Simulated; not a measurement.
Reactions of C$_{2}$H$_{3}$ClOSi (`OC1=C[SiH]1Cl`).

Calculated with an electronic-structure code (gas phase, PBE0-D4/def2-TZVP geometries, no zero-point term in ΔE). CCSD(T)/CBS is the MP2 limit (def2-TZVPP, def2-QZVPP) plus CCSD(T) − MP2 in def2-TZVPP, frozen cores. This one scheme is used for every species, atoms too. DFT in def2-TZVPP. Open shells (•) are unrestricted, without spin–orbit coupling. Spin–orbit coupling would lower the free atoms: a little for C, Cl, O, Si. One conformer a species, not always the lowest.

| reaction | CCSD/CBS(def2) (kJ/mol) | B2PLYP (kJ/mol) | PBE-D4 (kJ/mol) | PBE0-D4 (kJ/mol) | CCSD(T)/CBS(def2) (kJ/mol) |
| --- | --- | --- | --- | --- | --- |
| `OC1=C[SiH]1Cl` + H₂ → `Cl[SiH]1C=C1` + H₂O | -83 | -69 | -52 | -62 | -78 |
| `OC1=C[SiH]1Cl` + H₂S → `OC1=C[SiH]1S` + HCl | 37 | 38 | 31 | 33 | 35 |
| `OC1=C[SiH]1Cl` → 2 C• + Cl• + 3 H• + O• + Si• | 3018 | 3046 | 3198 | 3117 | 3085 |
| `OC1=C[SiH]1Cl` + NH₃ → `NC1=C[SiH]1Cl` + H₂O | -33 | -30 | -32 | -34 | -33 |

Largest T1 diagnostic: 0.013, for `OC1=C[SiH]1S`.

Wall times of runs on species here (2 to 9 atoms): PBE0-D4/def2-TZVPP single point (9 runs), 0.05 to 4.4 s each; MP2/def2-QZVPP single point (4 runs), 14 to 25 s each. They ran on 2 to 4 threads of various AMD EPYC, Arm Neoverse and Intel Xeon processors (where recorded). Some hosts were shared with other jobs. The program was a development build.
